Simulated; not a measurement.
Gas-phase electronic energies from the program, PBE0-D4/def2-TZVP geometries. CCSD(T)/CBS adds triple-zeta CCSD(T) − MP2 to the extrapolated MP2 energy (def2 sets, frozen cores). For Ge outer-core shells are correlated without core-valence functions, which leaves a few kJ/mol of doubt a bond. Scalar relativity is left out up to krypton. One conformer a species, not always the lowest.

Reaction (redistribution): `[CH3][GeH2][SiH2]Cl` + `[CH3][GeH]([SiH3])[PH2]` → `[CH3][GeH2][SiH2]P` + `[CH3][GeH]([SiH3])[Cl]`

```tsv
species	CCSD(T)/CBS(def2) energy (Eh)
`[CH3][GeH2][SiH2]Cl`	-2867.28712
`[CH3][GeH]([SiH3])[PH2]`	-2749.60503
`[CH3][GeH2][SiH2]P`	-2749.60229
`[CH3][GeH]([SiH3])[Cl]`	-2867.28258
```

(1) Work out ΔE.

Largest T1 diagnostic among the species: 0.012.

## Answers

(1) ΔE = (-2749.60229) + (-2867.28258) − (-2867.28712) − (-2749.60503) = 0.00728 Eh = +19.1 kJ/mol.

In def2-TZVPP, CCSD(T) changes the Hartree–Fock value by +4.2 kJ/mol (the triples alone add +0.1 kJ/mol) and MP2 changes it by +7.0 kJ/mol.

Wall-clock times of runs on species here (11 to 13 atoms): PBE0-D4/def2-TZVPP single point (4 runs), 4.2 to 23 s each; CCSD(T)/def2-TZVPP single point (4 runs), 3.8 to 13 min each. They ran on 4 threads of various AMD EPYC and Arm Neoverse processors. The hosts were shared with other jobs. The program was a development build.
